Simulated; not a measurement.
Values are calculated unless marked as measured or tabulated.
Pt+, 77 electrons, occupied as [Xe] 4f14 5d9. Code: a radial shooting solver on a logarithmic mesh with Libxc functionals. Model: scalar-relativistic Kohn-Sham, BP86, spin-polarised, spherical densities, point nucleus; open shells are filled with parallel spins first (spin-orbit coupling, left out, can overturn this in heavy ions).

Normalised radial functions P(r) = r R(r), r in bohr:

r         4f down  5p down
0.001769   0.0000   0.0058
0.002725   0.0000   0.0117
0.004231   0.0000   0.0239
0.006518   0.0000   0.0471
0.01004    0.0001   0.0891
0.01546    0.0006   0.1564
0.02382    0.0028   0.2403
0.03669    0.0123   0.2874
0.05652    0.0480   0.1824
0.08775    0.1657  -0.1491
0.1352     0.4533  -0.4053
0.2082     0.9401  -0.0431
0.3207     1.3733   0.5724
0.494      1.3267   0.1531
0.7609     0.8187  -0.8984
1.172      0.3052  -1.0186
1.82       0.0591  -0.4127
2.803      0.0052  -0.0665
4.318      0.0001  -0.0031

4f down: eigenvalue -78.388 eV, 0 radial nodes, <r> = 0.516 bohr, 90 % of the charge inside 0.833 bohr. 5p down: eigenvalue -64.168 eV, 3 radial nodes at r = 0.0739, 0.214, 0.526 bohr, <r> = 1.10 bohr, 90 % of the charge inside 1.61 bohr.

Time and hardware: the run behind this took 0.4 s of wall time on one thread (processor not recorded).
